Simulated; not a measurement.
Isolated molecules relaxed with PBE0-D4/def2-TZVP; ΔE leaves out vibrations. CBS: MP2 limit from def2 TZ/QZ plus the TZ coupled-cluster correction, frozen cores. DFT in def2-TZVPP. B3LYP here is the variant with VWN-RPA as its local correlation; programs differ in this. def2 core potentials past Kr. For Sb outer-core shells are correlated without core-valence functions, which leaves a few kJ/mol of doubt a bond. Each species was taken in one conformer, which may not be the lowest.

Reaction (redistribution): `NB(N)S` + `[CH3][SbH][SH]` → `NBS` + `[CH3][Sb]([NH2])[SH]`

`NB(N)S`:

Cartesian coordinates in Å:
```
N 0.740 -0.987 -0.091
B -0.044 0.180 0.022
N -1.417 0.139 0.346
S 0.688 1.854 -0.231
H 0.360 -1.911 0.010
H 1.735 -0.971 -0.207
H -2.001 0.954 0.342
H -1.898 -0.705 0.599
H 1.836 1.447 -0.791
```

`[CH3][SbH][SH]`:

Cartesian coordinates in Å:
```
C -0.345 -1.099 -0.131
Sb 0.142 0.695 -1.221
S -0.492 2.286 0.502
H -1.429 -1.174 -0.055
H 0.092 -1.074 0.866
H 0.040 -1.962 -0.678
H 1.798 0.628 -0.782
H 0.194 1.701 1.498
```

`NBS`:

Z-matrix (Å, degrees):
```
N
B 1 1.391
H 1 1.004 2 121.9
H 1 1.006 2 124.2 3 -180.0
S 2 1.816 1 120.0 3 180.0
H 2 1.194 1 119.9 3 -0.0
H 5 1.339 2 96.3 1 -180.0
```

`[CH3][Sb]([NH2])[SH]`:

```xyz
10

C    -0.614   -1.369   -0.368
Sb   -0.092    0.660   -0.853
N     1.638    0.743    0.185
S    -1.594    1.455    0.885
H    -1.644   -1.566   -0.665
H    -0.511   -1.526    0.706
H     0.056   -2.044   -0.902
H     1.802    0.018    0.869
H     2.463    0.885   -0.380
H    -1.505    2.744    0.523
```

```
             level  ΔE (kJ/mol)  difference from CCSD(T)/CBS
          B3LYP-D4         74.1                          4.8
           ωB97X-V         74.9                          5.6
           ωB97M-V         76.9                          7.6
     HF/def2-TZVPP         87.5                         18.2
SCS-MP2/def2-TZVPP         70.8                          1.5
CCSD(T)/def2-TZVPP         74.3                          5.0
     HF/def2-QZVPP         85.9                         16.6
SCS-MP2/def2-QZVPP         67.8                         -1.5
      HF/CBS(def2)         85.7                         16.4
    CCSD/CBS(def2)         72.7                          3.4
       CCSD(T)/CBS         69.3                            0
```

Largest T1 diagnostic among the species: 0.013.

In def2-TZVPP, CCSD(T) changes the Hartree–Fock value by −13.2 kJ/mol (the triples alone add −3.4 kJ/mol) and MP2 changes it by −16.7 kJ/mol. From PBE to PBE0 (25 % exact exchange), in def2-TZVPP and without D4, ΔE moves by +7.6 kJ/mol.

CCSD(T)/CBS has its own doubt, a few kJ/mol and more with outer-core shells, so smaller differences from it don't rank the levels.

Wall-clock times of runs on species here (7 to 10 atoms): PBE0-D4/def2-TZVPP single point (4 runs), 2.1 to 3.5 s each on 2 to 4 threads; wB97X-V/def2-TZVPP single point (4 runs), 5.5 to 11 s each on 2 to 4 threads; B97M-V/def2-TZVPP single point (3 runs), 6 to 12 s each on 2 threads; MP2/def2-QZVPP single point (4 runs), 9.5 to 21 s each on 2 to 4 threads; PBE0-D4/def2-TZVP relaxation (4 runs), 16 to 37 s each on 2 to 4 threads; PBE0-D4/def2-TZVP vibrational analysis (3 runs), 53 s to 2.2 min each on 2 threads. They ran on Arm Neoverse V1 or Arm Neoverse V2 (where recorded). Some hosts were shared, and the program was a development build.
